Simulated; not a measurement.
Reactions of C$_{2}$H$_{6}$N$_{2}$O, SMILES `CNC(N)=O`.

Isolated molecules relaxed with PBE0-D4/def2-TZVP; ΔE leaves out vibrations. CCSD(T)/CBS is the MP2 limit (def2-TZVPP, def2-QZVPP) plus CCSD(T) − MP2 in def2-TZVPP, frozen cores. This one scheme is used for every species, atoms too. Open shells (•) are unrestricted, without spin–orbit coupling. Spin–orbit coupling would lower the free atoms: a little for C, O. For Ge outer-core shells are correlated without core-valence functions, so the limit isn't a true one: a few kJ/mol of doubt a bond, and 10 to 20 or more in all where bonds break to atoms. Scalar relativity is left out up to krypton. One conformer a species, not always the lowest.

```
                                                reaction  CCSD/CBS(def2) (kJ/mol)  CCSD(T)/CBS(def2) (kJ/mol)
`CNC(N)=O` + `C[O][Ge][OH]` → `C[O][Ge][O]C` + `NC(N)=O`                       31                          31
       `CNC(N)=O` + `N[SiH3]` → `NC(=O)N[SiH3]` + CH₃NH₂                        5                           5
              `CNC(N)=O` → `[CH2]` (triplet) + `NC(N)=O`                      398                         409
                                 `CNC(N)=O` → `NC(N)=CO`                      136                         135
               `CNC(N)=O` + ethane → `CCC(N)=O` + CH₃NH₂                       35                          35
                         `CNC(N)=O` + H₂ → `CNC=O` + NH₃                      -23                         -22
                                  `CNC(N)=O` → `NC1NCO1`                      190                         190
       `CNC(N)=O` + `[SiH3]Cl` → `CNC(=O)[SiH2]Cl` + NH₃                        7                           1
                    `CNC(N)=O` → 2 C• + 6 H• + 2 N• + O•                     4271                        4350
                                   `CNC(N)=O` → `N=COCN`                      142                         140
```

Largest T1 diagnostic: 0.015, for `C[O][Ge][OH]`.

Wall-clock times of runs on species here (2 to 12 atoms): PBE0-D4/def2-TZVPP single point (18 runs), 0.05 to 3.2 s each on 2 to 4 threads, plus one NVIDIA H100 GPU for one of the runs; PBE0-D4/def2-TZVP vibrational analysis (11 runs), 0.15 s to 2.3 min each on 2 to 4 threads. They ran on various AMD EPYC, Arm Neoverse and Intel Xeon processors (where recorded). Some hosts and some GPUs were shared with other jobs. The program was a development build.
